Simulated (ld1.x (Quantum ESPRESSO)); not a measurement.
# Plane-wave convergence, RRKJ potential for Fm (Z = 100)

```json
{"Element": "Fm", "Generator": "ld1.x (Quantum ESPRESSO) 7.5", "Type": "norm-conserving RRKJ (Kleinman–Bylander form)", "Functional": "PBE", "Relativity": "scalar-relativistic", "Frozen core": "[Xe] 4f14 5d10", "Valence charge": "22", "Reference configuration": "5f12 6s2 6p6 6d0 7s0 7p0 (charge +2)", "Partial waves": "6s (bound): rc 1.95 bohr; 6d (bound, empty): rc 2.65 bohr; 5f (bound): rc 1.10 bohr; 6p (bound): rc 1.85 bohr", "Local potential": "the p channel", "Core correction": "none"}
```

The pseudo-atom Hamiltonian at the reference potential is diagonalised in spherical Bessel functions j_l(qr) that vanish at 20 bohr, with q² up to the cutoff. All-electron valence levels (Ry): 6s -5.5045, 7s -1.1588, 6d -0.9571, 5f -1.4469, 6p -2.9131, 7p -0.7367.

Task: How do the lowest levels (Ry) of each channel move with the cutoff, and are there ghosts?

Result:

```
cutoff (Ry)     s #1     s #2     d #1     f #1     p #1     p #2     p #3  Σ f·Δε (mRy)
          8  -5.2607  -1.1840  -0.9338  -0.2989  -2.8202  -0.7220  -0.3283       14823.2
         21  -5.4856  -1.2067  -0.9570  -0.3058  -2.8869  -0.7370  -0.3330       13890.8
         45  -5.5043  -1.2145  -0.9571  -0.3178  -2.9115  -0.7409  -0.3341       13561.3
         80  -5.5045  -1.2147  -0.9571  -0.9730  -2.9131  -0.7411  -0.3342        5689.6
        140  -5.5045  -1.2147  -0.9571  -1.4435  -2.9132  -0.7411  -0.3342          42.8
        260  -5.5045  -1.2147  -0.9571  -1.4471  -2.9132  -0.7411  -0.3342           0.4
        400  -5.5045  -1.2147  -0.9571  -1.4471  -2.9132  -0.7411  -0.3342           0.0
```

Result: no extra level below or beside the all-electron valence levels (s, d, f, p tested); 10 mRy is reached at 160 Ry and 1 mRy at 200 Ry.

1 of 7 tests not solved or not reliable.

Time and hardware: the calculation behind this took 2.5 s of wall time on one thread (processor not recorded).
